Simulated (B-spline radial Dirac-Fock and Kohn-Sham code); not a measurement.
# How the binding energies of Bk⁷⁶⁺ add up

System: berkelium as Bk⁷⁶⁺ in the configuration 1s2 2s2 2p6 3s2 3p6 3d3; nuclear rms radius 5.8153 fm (A = 247).

The run's input, task.json:

```json
{"items": [{
  "Z": 97,
  "q": 76,
  "cfg": [[1, 0, 2], [2, 0, 2], [2, 1, 6], [3, 0, 2], [3, 1, 6], [3, 2, 3]],
  "A": 247,
  "rrms": 5.8153,
  "do": ["binding"]
}]}
```

Launch: `python xray_run.py task.json out`

Level of theory: Dirac-Fock ΔSCF + Breit + QED; a radial finite-basis atomic code. Electron correlation is not included. Energies are counted from the vacuum level.

All terms are in eV, carry their sign (relaxation lowers the binding energy) and add up to the binding energy; ⟨r⟩ is the mean radius of the orbital in the initial state.

```csv
subshell,−ε (Koopmans),relaxation,Gaunt,retardation,self-energy,vacuum polarisation,binding energy,⟨r⟩ (bohr)
1s,138973.5,-48.60,-640.91,62.21,-425.66,115.15,138035.7,0.013
2s,31693.7,-13.05,-80.52,6.22,-73.45,19.30,31552.2,0.052
2p1/2,30855.6,-17.28,-130.75,10.36,-8.92,2.83,30711.9,0.042
2p3/2,25789.9,-12.54,-78.91,18.83,-7.32,-0.48,25709.5,0.052
3s,12181.9,-1.82,-19.80,1.96,-19.09,5.02,12148.2,0.130
3p1/2,11832.0,-2.36,-31.57,2.67,-3.09,0.87,11798.5,0.121
3p3/2,10510.2,-1.63,-19.54,5.25,-2.48,-0.13,10491.6,0.138
3d,9932.5,-2.21,-11.19,2.08,0.33,-0.14,9921.3,0.122
```

For the deepest level, K (1s), the Breit terms make up -0.419 % of the binding energy, QED -0.225 % and orbital relaxation -0.035 %.

Spin-orbit splittings: 2p 5002.3 eV, 3p 1306.8 eV.

Going to the tabulated ground configuration of the next ion removes an electron from M4,5 (3d), computed at 9921.3 eV. NIST lists 10070 ± 110 eV as the ionisation energy of this species (theoretical), +148.67 eV from the computed value. Where a p, d or f shell is open in either ion the computed value averages over both j values and all terms, while the table refers to the lowest levels; that difference holds spin-orbit splitting (largest in heavy or highly charged ions), term energies where several electrons share open shells, and correlation, and it can reach 10 % or more.
